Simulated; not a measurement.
Start from `C[S][Ga]([F])[F]` and change one element to get `C[O][Ga]([F])[F]`.

PBE0-D4/def2-TZVP geometries, multiplicity 1. Each molecule was computed in one conformer, which needn't be the lowest.

Scalar relativity is left out up to krypton.

```tsv
property	`C[S][Ga]([F])[F]`
LUMO energy (ωB97M-V/def2-TZVPP) / eV	0.44
LUMO energy (B3LYP/def2-TZVPP) / eV	-1.81
HOMO energy (PBE/def2-TZVPP) / eV	-6.64
HOMO–LUMO gap (PBE/def2-TZVPP) / eV	4.24
HOMO–LUMO gap (B3LYP/def2-TZVPP) / eV	5.85
HOMO energy (ωB97M-V/def2-TZVPP) / eV	-10.06
```

Task: Give the same properties after the change, and the shifts. (Estimate.)

Result: the program gave:
```tsv
property	`C[O][Ga]([F])[F]`	shift
LUMO energy (ωB97M-V/def2-TZVPP) / eV	0.25	-0.19
LUMO energy (B3LYP/def2-TZVPP) / eV	-2.08	-0.27
HOMO energy (PBE/def2-TZVPP) / eV	-7.17	-0.53
HOMO–LUMO gap (PBE/def2-TZVPP) / eV	4.49	0.25
HOMO–LUMO gap (B3LYP/def2-TZVPP) / eV	6.44	0.59
HOMO energy (ωB97M-V/def2-TZVPP) / eV	-11.15	-1.09
```

With PBE0 the HOMO falls by 0.86 eV and the LUMO falls by 0.23 eV, so the gap widens by about 0.63 eV. PBE moves the HOMO by -0.53 eV and ωB97M-V by -1.09 eV.

B3LYP here is the variant with VWN-RPA as its local correlation; programs differ in this.

Positive LUMOs are unbound, so they and the gaps depend on the basis.

Wall-clock times of runs on species here (8 atoms): PBE0-D4/def2-TZVPP single point (2 runs), 3.3 to 7 s each; PBE0-D4/def2-TZVP vibrational analysis (2 runs), 2.1 to 5.2 min each. They ran on 4 threads of Arm Neoverse V2 (where recorded). Some hosts were shared, so the times are rough. The program was a development build.
